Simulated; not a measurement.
Reaction (hydrogenolysis of the Si–C bond): `FC[SiH](F)[SiH3]` + H₂ → `F[SiH2][SiH3]` + `CF`

Isolated molecules relaxed with PBE0-D4/def2-TZVP; ΔE leaves out vibrations. CBS: MP2 limit from def2 TZ/QZ plus the TZ coupled-cluster correction, frozen cores. This one scheme is used for every species. DFT in def2-TZVPP. B3LYP here is the variant with VWN-RPA as its local correlation; programs differ in this. One conformer a species, not always the lowest.

```
         level  ΔE (kJ/mol)
        PBE-D4        -30.5
       PBE0-D4        -36.7
        B2PLYP        -42.8
           PBE        -36.5
         B3LYP        -46.0
     CAM-B3LYP        -44.8
 MP2/CBS(def2)        -34.7
CCSD/CBS(def2)        -42.1
```

(1) What does CCSD(T)/CBS give? (Best estimate.)

Largest T1 diagnostic among the species: 0.012.

Answers

(1) Computed: -37.4 kJ/mol. The listed levels differ from it by 6.9, 0.7, -5.4, 0.9, -8.6, -7.4, 2.7, -4.7 kJ/mol.

At CCSD(T), def2-SVP lies −9.5 kJ/mol from the extrapolated value and def2-TZVPP −2.5 kJ/mol. From PBE to PBE0 (25 % exact exchange), in def2-TZVPP and without D4, ΔE moves by −5.5 kJ/mol. Leaving LDA and LC-ωPBE aside and taking each functional with its dispersion term where it has one, the values, not all of them listed here, spread over 16.4 kJ/mol, from BHLYP-D4 to revPBE-D4. LDA lies +6.4 kJ/mol from PBE without D4.

CCSD(T)/CBS has its own doubt, a few kJ/mol and more with outer-core shells, so smaller differences from it don't rank the levels.

Wall times of runs on species here (2 to 11 atoms): CCSD(T)/def2-SVP single point (4 runs), 0.1 to 4.8 s each on 2 to 4 threads; PBE-D4/def2-TZVPP single point (4 runs), 0.1 to 2.7 s each on 2 to 4 threads; LC-wPBE/def2-TZVPP single point, 3 s on 4 threads; PBE0-D4/def2-TZVP vibrational analysis (4 runs), 0.15 s to 2.6 min each on 2 to 4 threads. The processor was Intel Xeon at 2.8 GHz (where recorded). Some hosts were shared, and the program was a development build.
